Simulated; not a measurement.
Reactions of `[AlH2][O][SiH2][AlH2]`.

Gas-phase electronic energies from the program, PBE0-D4/def2-TZVP geometries. CCSD(T)/CBS adds triple-zeta CCSD(T) − MP2 to the extrapolated MP2 energy (def2 sets, frozen cores). This one scheme is used for every species. Functionals use def2-TZVPP. B3LYP here is the variant with VWN-RPA as its local correlation; programs differ in this. Each species was taken in one conformer, which may not be the lowest. Close contacts that the SMILES don't draw, and that count in the energies: Al···F 1.99 Å in `[F][Al]([F])[S][AlH2]`.

```json
{"reaction": "`[AlH2][O][SiH2][AlH2]` + NH₃ → `N[SiH2][AlH2]` + `[OH][AlH2]`", "CCSD(T)/CBS(def2) (kJ/mol)": "61"}
{"reaction": "`[AlH2][O][SiH2][AlH2]` + `C1N[SiH2]1` → `[AlH2][N]1C[SiH2]1` + `O[SiH2][AlH2]`", "CCSD(T)/CBS(def2) (kJ/mol)": "?"}
{"reaction": "`[AlH2][O][SiH2][AlH2]` + `OC1([SiH3])CC1` → `O[C]1([AlH2])CC1` + `[AlH2][SiH2]O[SiH3]`", "CCSD(T)/CBS(def2) (kJ/mol)": "61"}
{"reaction": "`[AlH2][O][SiH2][AlH2]` + CH₃OH → `CO[SiH2][AlH2]` + `[OH][AlH2]`", "CCSD(T)/CBS(def2) (kJ/mol)": "?"}
{"reaction": "`[AlH2][O][SiH2][AlH2]` + `C=CC[SiH3]` → `C=C[SiH2][AlH2]` + `[AlH2][O]C[SiH3]`", "CCSD(T)/CBS(def2) (kJ/mol)": "181"}
{"reaction": "`[AlH2][O][SiH2][AlH2]` + `[F][Al]([F])[SH]` → `[F][Al]([F])[S][AlH2]` + `O[SiH2][AlH2]`", "CCSD(T)/CBS(def2) (kJ/mol)": "12"}
```

(1) Fill in the missing values. (Best estimate.)

Largest T1 diagnostic: 0.013, for `[AlH2][O]C[SiH3]`.

## Answers

(1) Computed: `[AlH2][O][SiH2][AlH2]` + `C1N[SiH2]1` → `[AlH2][N]1C[SiH2]1` + `O[SiH2][AlH2]`: +44.5 kJ/mol; `[AlH2][O][SiH2][AlH2]` + CH₃OH → `CO[SiH2][AlH2]` + `[OH][AlH2]`: +15.8 kJ/mol.

Wall-clock times of runs on species here (4 to 13 atoms): PBE0-D4/def2-TZVPP single point (17 runs), 0.46 to 4.9 s each; PBE0-D4/def2-TZVP relaxation (17 runs), 2.4 s to 2.1 min each; CCSD(T)/def2-TZVPP single point (17 runs), 1.6 s to 9.1 min each; PBE0-D4/def2-TZVP vibrational analysis (14 runs), 7.5 s to 3.6 min each. They ran on 2 to 4 threads of various AMD EPYC, Arm Neoverse and Intel Xeon processors (where recorded). Some hosts were shared, so the times are rough. The program was a development build.
